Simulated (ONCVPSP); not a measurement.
Lr, ONCV: configuration errors across variants

lawrencium, optimised norm-conserving Vanderbilt (ONCV), made with ONCVPSP 4.0.1 (PBE, scalar-relativistic). Core [Xe] 4f14 5d10 5f14, reference 6s2 6p6 6d1 7s1.75 (charge +0.25). Waves: 6s+7s: rc 1.75 bohr, ncon 3, nbas 6, qcut 5.6 1/bohr, 2 projectors; 6p: rc 2.20 bohr, ncon 4, nbas 8, qcut 7.2 1/bohr, 2 projectors, debl 3 Ha; 6d: rc 2.50 bohr, ncon 4, nbas 7, qcut 3.9 1/bohr, 2 projectors, debl 0.6 Ha. Local part: polynomial inside 1.60 bohr (lpopt 5, dvloc0 0 Ha). Core correction: Teter function, fcfact 5.25, rcfact 1.7.

All-electron excitation energies from the reference (eV): (1) 6s2 6p6 6d1 7s2 -1.463; (2) 6s2 6p6 6d1 7s1 6.528; (3) 6s2 6p6 6d1 7s0 20.720; (4) 6s2 6p6 6d1.5 7s1.5 0.486.

2 further variants failed, have other tests or too few solved ones, and are left out.

A true bound ghost makes a file unfit for plane-wave use even where its test errors are small: the radial tests pick states by their node count and pass the ghost by.

Errors AE − PS in meV (a dash: test not solved or not reliable):

```tsv
change	(1)	(2)	(3)	(4)	bound ghosts	GHOST(+) flags above zero
base	-0.1	-27	-233	-3.8	none	s
s: qcut 3.5; p: qcut 4.5; d: qcut 2.4	-0.2	-29	-246	-3.8	none	s, d
s: qcut 4.6; p: qcut 5.9; d: qcut 3.2	-0.2	-28	-241	-3.8	d	s
s: qcut 5.2; p: qcut 6.7; d: qcut 3.6	-0.1	-27	-234	-3.8	none	s
s: qcut 6.1; p: qcut 7.8; d: qcut 4.2	-0.1	-27	-229	-3.8	none	s
s: qcut 6.7; p: qcut 8.6; d: qcut 4.7	-0.1	-26	-221	-3.7	none	s
s: qcut 7.6; p: qcut 9.8; d: qcut 5.3	0.0	-26	-220	-3.6	none	s
```

(1) Give the same row for: s: qcut 4.1; p: qcut 5.3; d: qcut 2.9.

Results:

(1) -0.2, -29, -242, -3.8; bound ghosts: none; GHOST(+) flags above zero: d.

Cost: 8 timed runs behind this took 4.6 to 5.1 s of wall time each (median 4.7 s), on one thread (processor not recorded).
